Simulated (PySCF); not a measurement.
Property card for `C[S@](=O)CS(=O)(=O)[O-]`

Species: C2H5O4S2 (charge -1).
Numbering: `[CH3:1][S@:2](=[O:3])[CH2:4][S:5](=[O:6])(=[O:7])[O-:8]` (hydrogens: H9, H10, H11 on C1; H12, H13 on C4)

Structural features include: sulfoxide.

From GFN2-xTB geometry:

```yaml
Point_group_of_the_GFN2-xTB_geometry: C1
Rotational_constants_A_B_C_of_the_GFN2-xTB_geometry: 3.253, 1.082, 0.991 GHz
```

PBE0/pcSseg-1 ground state and GIAO shieldings, non-relativistic (PySCF):

```yaml
HOMO_energy: -2.45 eV
LUMO_energy: 4.78 eV
HOMO–LUMO_gap: 7.23 eV
Lowest_Hirshfeld_atomic_charge: -0.45 e on O3
Highest_Hirshfeld_atomic_charge: +0.45 e on S5
13C_chemical_shifts_computed_TMS_as_zero_by_class: 82.4 (C4), 53.0 (C1) ppm
1H_chemical_shifts_computed_TMS_as_zero_by_class: 3.98 (H12), 3.42 (H13), 3.21 (H9/H10/H11) ppm
Isotropic_shieldings_of_nuclei_other_than_C_and_H_by_class: 83 (O6), 85 (O8), 95 (O7), 236 (O3), 177 (S2), 199 (S5) ppm
Mayer_bond_orders_between_heavy_atoms: C1–S2 0.90, S2–O3 1.47, S2–C4 0.89, C4–S5 0.85, S5–O6 1.59, S5–O7 1.59, S5–O8 1.70
```

Monoisotopic mass of the ion (most abundant isotopes, electron mass counted): 156.9635 u.

With B = h/(8π²I), that is 505.379 GHz u Å² over I, the principal moments of inertia are 155.3, 467.0 and 509.7 u Å² (most abundant isotopes); the inertial defect Ic − Ia − Ib is -112.6 u Å² (zero for a rigid planar frame, negative otherwise). The rotational constants make it an asymmetric top with κ = (2B − A − C)/(A − C) = -0.92, nearer the prolate limit (−1).

One conformer (not necessarily the lowest) at the GFN2-xTB geometry, without solvent or vibrations. NMR classes are plain means over equivalent atoms (diastereotopic ones count apart unless rotation or inversion swaps them), as if these changed places fast; in this geometry the members of some classes differ. No diffuse functions stand in pcSseg-1, which bears on an anion's orbital energies.

Conformer computed: `[CH3:1][S@:2](=[O:3])[CH2:4][S:5](=[O:6])(=[O:7])[O-:8]`: C1–S2–C4–S5 -70°, S2–C4–S5–O6 -19°.

The PBE0/pcSseg-1 NMR shielding run behind this (13 atoms in its input) took 24 s of wall time on one thread of Arm Neoverse V1, with a peak memory of 0.84 GiB. The host was shared with other jobs.
